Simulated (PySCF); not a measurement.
C₆H₇OS (charge -1).
Cartesian coordinates in Å at the GFN2-xTB level; atoms count from 1:
```
atom  x, y, z in Å
C1    -2.1505    0.7530    0.3421
C2    -1.3848   -0.1683   -0.6135
C3     0.0851   -0.1406   -0.3585
C4     0.8523   -1.0576    0.2803
C5     2.2161   -0.7279    0.3981
C6     2.5984    0.4827   -0.1382
O7     3.6714    1.0792   -0.2157
S8     1.0507    1.2416   -0.8526
H9    -3.2212    0.7399    0.1310
H10   -1.7814    1.7702    0.2343
H11   -1.9923    0.4394    1.3726
H12   -1.7459   -1.1963   -0.4946
H13   -1.5905    0.1477   -1.6421
H14    0.4437   -1.9847    0.6645
H15    2.9444   -1.3703    0.8702
```

Probes without a nucleus sit at each ring's centroid and 1 Å off its mean plane on both sides; NICS is minus the shielding there, NICSzz its component along the normal. Level: GIAO PBE0/pcSseg-1 (PySCF, non-relativistic, gas phase) on the GFN2-xTB geometry, one conformer.

Ring bond lengths (Å), with Mayer bond orders in brackets: C3–C4 1.356 (1.58), C4–C5 1.408 (1.24), C5–C6 1.378 (1.37), C6–S8 1.866 (0.89), S8–C3 1.757 (1.06).

Task: What do the NICS probes read (ppm)?

Result: 
```csv
ring,type,NICS(0),"NICS(1), two faces","NICS(1)zz, two faces",rms pucker (Å),"centre to ring atoms, mean (Å)"
C3–C4–C5–C6–S8,5-membered ring with S; formal bonds all aromatic,-9.5,-6.6 / -6.7,-11.8 / -12.8,0.00,1.31
```

Task: What can be read from them?

Result: 
- C3–C4–C5–C6–S8: mean NICS(1)zz -12.3 ppm, shielded.

Task: What does the geometric index give? Use HOMA with the parameters of Krygowski (1993).

Result: 
- C3–C4–C5–C6–S8: HOMA 0.13; the largest term is that of C6–S8, α(R − Ropt)² = 3.36.

The PBE0/pcSseg-1 NMR shielding run behind this (15 atoms in its input) took 24 s (wall time) on one thread (processor not recorded).
